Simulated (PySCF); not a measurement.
The isolated species `C[SiH2]SC` is ionised with Al Kα (hν = 1486.6 eV). Calculated photoelectron kinetic energies of its computed core levels, recoil neglected:

```csv
line,kinetic energy (eV)
1,1379.81
2,1379.19
3,1196.21
4,1195.26
```

Method: delta-SCF UKS SCAN, pcX-2 on the ionised atom, pcseg-1 elsewhere, spin-free X2C (PySCF).

Task: Which element, shell and site does each line come from? Numbering: `[CH3:1][SiH2:2][S:3][CH3:4]`.

Result: Against the vacuum level, binding energy = hν − kinetic energy.

```tsv
line	binding energy (eV)	level	atoms	environment
1	106.79	Si 2p3/2	Si2	SiH2 silicon
2	107.41	Si 2p1/2	Si2	SiH2 silicon
3	290.39	C 1s	C1	Si-methyl carbon
4	291.34	C 1s	C4	S-methyl carbon
```

Out of reach at this photon energy: Si 1s (1846.6 eV), S 1s (2476.5 eV).

Task: Where does line 1 move with hν = 1253.6 eV?

Result: To 1253.6 − 106.79 = 1146.81 eV; every photoline shifts by the change in photon energy, -233.0 eV.

Lowest listed C 1s: C1, bonded to 3 H and Si. Highest, 0.95 eV above it: C4, bonded to S and 3 H.

Task: Give the binding energy of Si 2p3/2 of Si2 in hartree and in kJ/mol.

Result: 106.79 eV = 3.9245 Eh = 10304 kJ/mol.

Other core shells, valence and Auger electrons aren't listed. Not every level is listed. The 2p values aren't plain energy differences: one relaxed spin-free 2p hole is combined with a matrix within the shell (ground-state 2p orbital-energy differences and spin–orbit coupling). 2p3/2, the mean of its two sublevels, lies a third of the splitting below the shell's mean and 2p1/2 two thirds above it; the statistical areas are 2:1. 2p1/2 minus 2p3/2 (ligand field included): Si 0.62 eV. The structure is a single PBE0-D3(BJ)/def2-SVP conformer in the gas phase; no vibrational or solvent corrections.

Conformer computed: `[CH3:1][SiH2:2][S:3][CH3:4]`: C1–Si2–S3–C4 -179°.

The PySCF run behind this (12 atoms in its input) took 44 s (wall time) on one thread (processor not recorded).
